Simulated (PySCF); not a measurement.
## Small edits and their spectra

Starting compound: SMILES [SiH2](O[SiH2]C(=C)Cl)[SiH](C)C, C₄H₁₃ClOSi₃.

$^{1}$H NMR (400 MHz, computed): δ 6.29 (br s, 1H), 5.94 (br s, 1H), 5.61 (d, 2H), 5.05 (s, 2H), 4.75 (m, 1H), 0.18 (d, 6H). $^{13}$C{$^{1}$H} NMR (computed): δ 155.6 (C), 134.2 (CH2), -5.3 (CH3).

[PySCF 2.14.0 with density-fitted response routines: GIAO PBE0/pcSseg-1 shieldings; geometry from GFN2-xTB; no relativistic terms; no solvent model; one averaged value for each set of equivalent atoms; one computed conformer]

Chemical shifts δ = σref − σ; TMS for $^{1}$H (31.72 ppm) and $^{13}$C (186.93 ppm), all at this level. Splittings of carbon signals by F and P are missing where no couplings were computed. Where no couplings were computed, multiplicities follow the n + 1 count of equivalent neighbours, and m marks all less simple cases (inequivalent or close neighbours, rings, F or P nearby). Shifts are as computed. Against solution values, carbons near 30 ppm lie about +3 ppm off and those near 130 ppm about +5 ppm; carbons on Cl a further +6 ppm. Of 1211 compounds with measured shifts, 218 miss one by over three times the rms of a fit or turn the order of signals round; such compounds aren't used in these exercises. Carbons bonded to Cl come out too deshielded.

**Question.** What are the spectra after this edit: Si replaced by C, giving `C=C(Cl)CO[SiH2][SiH](C)C`?

**Answer.** $^{1}$H NMR (400 MHz, computed): δ 5.92 (br s, 1H), 5.69 (br s, 1H), 5.26 (d, 2H), 4.51 (m, 1H), 4.10 (s, 2H), 0.18 (d, 6H). $^{13}$C{$^{1}$H} NMR (computed): δ 151.3 (C), 117.0 (CH2), 72.6 (CH2), -4.9 (CH3).

**Question.** What are the spectra after this edit: Cl replaced by F, giving `C=C(F)[SiH2]O[SiH2][SiH](C)C`?

**Answer.** $^{1}$H NMR (400 MHz, computed): δ 5.90 (m, 1H), 5.67 (d, 2H), 5.36 (m, 1H), 5.16 (m, 2H), 4.56 (m, 1H), 0.19 (d, 6H). $^{13}$C{$^{1}$H} NMR (computed): δ 180.4 (C), 114.8 (CH2), -5.6 (CH3).

**Question.** What are the spectra after this edit: terminal Cl group replaced by H, giving `C=C[SiH2]O[SiH2][SiH](C)C`?

**Answer.** $^{1}$H NMR (400 MHz, computed): δ 6.61 (m, 1H), 6.44 (m, 1H), 6.08 (m, 1H), 5.63 (d, 2H), 5.26 (d, 2H), 4.50 (m, 1H), 0.17 (d, 6H). $^{13}$C{$^{1}$H} NMR (computed): δ 146.9 (CH), 141.6 (CH2), -5.3 (CH3).

**Question.** What are the spectra after this edit: terminal C group replaced by H, giving `C=C(Cl)[SiH2]O[SiH2][SiH2]C`?

**Answer.** $^{1}$H NMR (400 MHz, computed): δ 6.24 (br s, 1H), 5.98 (br s, 1H), 5.70 (t, 2H), 5.06 (s, 2H), 4.31 (m, 2H), -0.04 (t, 3H). $^{13}$C{$^{1}$H} NMR (computed): δ 155.2 (C), 134.7 (CH2), -11.0 (CH3).

**Question.** What are the spectra after this edit: Si replaced by C, giving `C=C(Cl)[SiH2]OC[SiH](C)C`?

**Answer.** $^{1}$H NMR (400 MHz, computed): δ 6.49 (m, 1H), 6.36 (m, 1H), 4.84 (s, 2H), 4.42 (m, 1H), 3.74 (d, 2H), 0.27 (d, 6H). $^{13}$C{$^{1}$H} NMR (computed): δ 149.3 (C), 135.9 (CH2), 57.1 (CH2), -5.7 (CH3).

Cost: 6 timed runs behind this (PBE0/pcSseg-1 NMR shielding; inputs of 19 to 22 atoms) needed 77 s to 2.3 min of wall time each (median 1.7 min), on one thread of Intel Xeon at 2.7 GHz. The hosts were shared with other jobs.
